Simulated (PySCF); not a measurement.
Simulated Si 2p region for (Me)2Al-NH-SiH3 (C2H10AlNSi), binding energy against the vacuum level.

Every computed line was given a Gaussian of 1.0 eV full width at half maximum and an area set by the number of equivalent atoms (split 2:1 within a doublet); the highest printed point is 100. Computed with delta-SCF UKS SCAN, pcX-2 on the ionised atom, pcseg-1 elsewhere, spin-free X2C in PySCF.

```
binding energy (eV)  intensity
              105.3          0
              105.4          1
              105.5          1
              105.6          2
              105.7          4
              105.8          8
              105.9         13
              106.0         19
              106.1         29
              106.2         40
              106.3         52
              106.4         65
              106.5         78
              106.6         88
              106.7         96
              106.8        100
              106.9        100
              107.0         97
              107.1         91
              107.2         84
              107.3         75
              107.4         65
              107.5         55
              107.6         45
              107.7         36
              107.8         27
              107.9         20
              108.0         14
              108.1          9
              108.2          6
              108.3          3
              108.4          2
              108.5          1
              108.6          1
              108.7          0
              108.8          0
```

**Question.** How many maxima does the curve show, and how many computed lines lie under it?

**Answer.** The curve has 1 maximum (at 106.9 eV). Under it lie 2 lines from 1 inequivalent silicon site, drawn as a 2p3/2, 2p1/2 pair. At this width some lines have no maximum of their own.

**Question.** Decompose the envelope and assign each component. Bonds: Al1–C2, Al1–C3, Al1–N4, N4–Si5. Hydrogens: H6, H7, H8 on C2; H9, H10, H11 on C3; H12 on N4; H13, H14, H15 on Si5.

**Answer.** 
```tsv
position (eV)	relative area	line	atoms	environment
106.73	0.67	Si 2p3/2	Si5	silicon bonded to N and 3 H
107.35	0.33	Si 2p1/2	Si5	silicon bonded to N and 3 H
```

**Question.** What are the centre and the root-mean-square width of the whole band?

**Answer.** The area-weighted mean of the lines is 106.93 eV. Their own spread about it is 0.29 eV (rms) and each Gaussian has σ = 1.0/2.355 = 0.42 eV; the variances add, which gives 0.52 eV.

No satellites, vibrations or lifetime broadening are included. Spin–orbit coupling isn't in the SCF: each 2p doublet comes from a relaxed spin-free hole plus a matrix of the shell (mean-field spin–orbit coupling and the ground-state 2p splitting), with 2p3/2 averaged over its two sublevels. 2p1/2 minus 2p3/2 (ligand field included): Si 0.62 eV. Geometry: PBE0-D3(BJ)/def2-SVP; no solvent, vibrations or thermal averaging.

The PySCF run behind this (15 atoms in its input) took 26 s of wall time on one thread of Intel Xeon 6975P-C, with a peak memory of 0.57 GiB. The host was shared, so the time is rough.
